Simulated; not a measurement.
Consider the redistribution: `C[Se]BCl` + `BB(C)F` → `CB(F)BCl` + `B[Se]C`.

Gas-phase electronic energies from the program, PBE0-D4/def2-TZVP geometries. CCSD(T)/CBS adds triple-zeta CCSD(T) − MP2 to the extrapolated MP2 energy (def2 sets, frozen cores). DFT in def2-TZVPP. B3LYP here is the variant with VWN-RPA as its local correlation; programs differ in this. HSE06 is defined as in plane-wave codes. For Se outer-core shells are correlated without core-valence functions, which leaves a few kJ/mol of doubt a bond. Scalar relativity is left out up to krypton. One conformer a species, not always the lowest.

`C[Se]BCl`:

Cartesian coordinates in Å:
```
C 0.678 0.016 1.194
Se 0.836 0.672 -0.637
B -0.778 -0.017 -1.373
Cl -1.161 0.284 -3.050
H 0.677 0.868 1.870
H -0.250 -0.542 1.291
H 1.528 -0.628 1.408
H -1.532 -0.652 -0.704
```

`BB(C)F`:

```xyz
9

B    -1.428   -0.458   -0.617
B    -0.261   -0.044    0.518
C     1.202    0.378    0.149
F    -0.563   -0.078    1.824
H    -2.154    0.362   -1.105
H    -1.542   -1.576   -1.035
H     1.385    0.515   -0.918
H     1.888   -0.399    0.509
H     1.474    1.299    0.675
```

`CB(F)BCl`:

Cartesian coordinates in Å:
```
C 1.236 0.149 -0.397
B -0.255 -0.308 -0.462
F -0.614 -1.160 -1.427
B -1.444 0.176 0.650
Cl -1.573 -0.682 2.167
H 1.347 1.198 -0.110
H 1.728 -0.430 0.396
H 1.778 -0.034 -1.328
H -2.202 1.090 0.510
```

`B[Se]C`:

Cartesian coordinates in Å:
```
B -0.956 1.143 -0.754
Se -1.108 -0.536 0.086
C 0.734 -0.921 0.602
H 0.105 1.679 -0.849
H -1.967 1.616 -1.173
H 1.368 -0.098 0.281
H 1.045 -1.848 0.123
H 0.779 -1.034 1.684
```

| level | ΔE (kJ/mol) | difference from CCSD(T)/CBS |
| --- | --- | --- |
| LDA (SPW92) | -19.2 | -1.5 |
| B3LYP-D4 | -16.7 | 1.0 |
| r2SCANh-D4 | -15.7 | 2.0 |
| HSE06-D4 | -16.6 | 1.1 |
| BHLYP-D4 | -15.3 | 2.4 |
| CAM-B3LYP-D4 | -17.0 | 0.7 |
| CAM-B3LYP | -17.2 | 0.5 |
| HF/def2-SVP | -14.0 | 3.7 |
| CCSD(T)/def2-TZVPP | -18.8 | -1.1 |
| HF/def2-QZVPP | -14.8 | 2.9 |
| CCSD(T)/CBS | -17.7 | 0 |

Largest T1 diagnostic among the species: 0.013.

Leaving LDA and LC-ωPBE aside and taking each functional with its dispersion term where it has one, the values, not all of them listed here, spread over 4.4 kJ/mol, from PBE-D4 to B97M-V.

CCSD(T)/CBS has its own doubt, a few kJ/mol and more with outer-core shells, so smaller differences from it don't rank the levels.

Wall times of runs on species here (8 to 9 atoms): PBE-D4/def2-TZVPP single point (4 runs), 1.9 to 3.9 s each on 2 to 4 threads; BHLYP-D4/def2-TZVPP single point (4 runs), 2 to 4.6 s each on 2 to 4 threads; B3LYP-D4/def2-TZVPP single point (4 runs), 2.8 to 7.5 s each on 2 to 4 threads; B97M-V/def2-TZVPP single point (4 runs), 5.5 to 16 s each on 2 to 4 threads; CCSD(T)/def2-QZVPP single point, 18 s on one NVIDIA H100 GPU, with 2 threads; PBE0-D4/def2-TZVP vibrational analysis (4 runs), 75 s to 3.3 min each on 2 to 4 threads. They ran on AMD EPYC 7B13 or Arm Neoverse V1 (where recorded). Some hosts and some GPUs were shared, and the program was a development build.
